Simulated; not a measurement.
C₅H₅F₃ (`FC1=CCCC1(F)F`), 13 atoms. Total charge 0; spin multiplicity 1. All runs use 4 threads of an Arm Neoverse V2 on a shared host. Correlated methods freeze the cores.

Give the basis size and wall time and peak host memory of each of these runs. RKS SPW92 (LDA)/def2-TZVPP energy; RKS PBE0-D4/def2-SVP energy; RKS ωB97M-V/def2-QZVPP energy; RHF-MP2/def2-TZVPP energy; RKS PBE-D4/def2-TZVPP energy and forces; RKS PBE0-D4/def2-TZVP relaxation (12 steps); RKS CAM-B3LYP-D4/def2-TZVPP energy; RKS PBE0-D4/def2-QZVPP energy; RHF-CCSD(T)/def2-SVP energy; RKS PBE0-D4/def2-TZVP frequencies; direct RPA on PBE orbitals/def2-TZVPP energy; RKS BHLYP-D4/def2-TZVPP energy. (Best estimate.)

Computed: Other jobs shared the machine, so times are rough.

```json
{"level": "RKS PBE0-D4/def2-SVP", "job": "energy", "functions": "137", "wall time": "1.8 s", "peak host memory (GiB)": "0.37"}
{"level": "RKS SPW92 (LDA)/def2-TZVPP", "job": "energy", "functions": "318", "wall time": "2 s", "peak host memory (GiB)": "0.48"}
{"level": "RKS PBE-D4/def2-TZVPP", "job": "energy and forces", "functions": "318", "wall time": "4 s", "peak host memory (GiB)": "0.49"}
{"level": "RKS BHLYP-D4/def2-TZVPP", "job": "energy", "functions": "318", "wall time": "5.5 s", "peak host memory (GiB)": "1.1"}
{"level": "RKS CAM-B3LYP-D4/def2-TZVPP", "job": "energy", "functions": "318", "wall time": "6 s", "peak host memory (GiB)": "1.1"}
{"level": "RHF-MP2/def2-TZVPP", "job": "energy", "functions": "318", "wall time": "7.5 s", "peak host memory (GiB)": "1.1"}
{"level": "direct RPA on PBE orbitals/def2-TZVPP", "job": "energy", "functions": "318", "wall time": "12 s", "peak host memory (GiB)": "1.1"}
{"level": "RKS PBE0-D4/def2-QZVPP", "job": "energy", "functions": "606", "wall time": "14 s", "peak host memory (GiB)": "2.8"}
{"level": "RHF-CCSD(T)/def2-SVP", "job": "energy", "functions": "137", "wall time": "31 s", "peak host memory (GiB)": "1.2"}
{"level": "RKS ωB97M-V/def2-QZVPP", "job": "energy", "functions": "606", "wall time": "32 s", "peak host memory (GiB)": "3.1"}
{"level": "RKS PBE0-D4/def2-TZVP", "job": "relaxation (12 steps)", "functions": "278", "wall time": "76 s", "peak host memory (GiB)": "0.95"}
{"level": "RKS PBE0-D4/def2-TZVP", "job": "frequencies", "functions": "278", "wall time": "5.9 min", "peak host memory (GiB)": "0.96"}
```
